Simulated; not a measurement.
Results of a calculation; reference values are marked as such.
Problem. These are the eigenvalues of the occupied orbitals of an atom or ion with whole-number occupations (eV). Code: a radial shooting solver on a logarithmic mesh with Libxc functionals. Model: scalar-relativistic Kohn-Sham, PBE, spin-polarised, spherical densities, finite nucleus; Fermi nuclear charge, rms radius of each element as measured or else 0.836 A^(1/3) + 0.57 fm.

orbital  eigenvalue
1s down   -93906.40
1s up     -93906.40
2s up     -17509.47
2s down   -17509.43
2p up     -15043.60
2p down   -15043.57
3s up     -4753.359
3s down   -4752.358
3p up     -4050.448
3p down   -4049.416
3d up     -3355.552
3d down   -3354.762
4s up     -1597.638
4s down   -1596.074
4p up     -1364.096
4p down   -1362.611
4d up     -1101.034
4d down   -1099.574
4f up     -813.1698
4f down   -811.5809

Which element is it, and in what charge state? The configuration may be excited. Open shells, if any, are filled with parallel spins first.

Solution. Z = 84, polonium, charge +25: Po25+ in [Kr] 4d10 4f13. The list shows which subshells hold electrons but not how many an open one holds; the 1s level, -3451 hartree, gives Z - s = 83.1 by -(Z - s)^2/2, which with screening and relativity narrows Z to a few neighbours, and the depths of the outer levels then fix element, charge and occupations together.

Timing: the calculation behind this needed 0.21 s of wall time on one thread (processor not recorded).
